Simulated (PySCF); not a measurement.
Finite-field polarisability of Po⁻ (polonium, charge -1)

[Xe] 4f14 5d10 6s2 6p5, 2P determinant. Computed with PySCF 2.14 in aug-cc-pVTZ-PP with ECP60MDF (6s5p4d2f, 55 functions), with a scalar-relativistic core potential. Frozen: 5s2 5p6 5d10. Energy changes in a uniform field (μhartree):

| axis | F (au) | HF | MP2 | CCSD | CCSD(T) |
| --- | --- | --- | --- | --- | --- |
| x | 0.0016 | -95.894 | -102.485 | -102.775 | -104.377 |
| x | 0.0032 | -383.735 | -410.118 | -411.294 | -417.713 |
| y | 0.0014 | -100.252 | -107.364 | -107.485 | -109.834 |
| y | 0.0028 | -401.273 | -429.704 | -430.244 | -439.645 |
| z | 0.0014 | -100.252 | -107.364 | -107.485 | -109.834 |
| z | 0.0028 | -401.273 | -429.704 | -430.244 | -439.645 |

Question: Derive α along x at CCSD(T) from the two fields.

Answer: With ΔE = −αF²/2 − γF⁴/24, α = −(16 ΔE(F) − ΔE(2F))/(6F²) = 81.53 bohr³.

Question: And the mean polarisability at each level?

Answer: HF 93.15, MP2 99.71, CCSD 99.86, CCSD(T) 101.9 bohr³.

The polarisability of an anion needs two sets of diffuse s and p functions; this basis lacks them, so these values show the method and not the converged property.

Spin-orbit coupling, absent here, splits the open shell strongly.
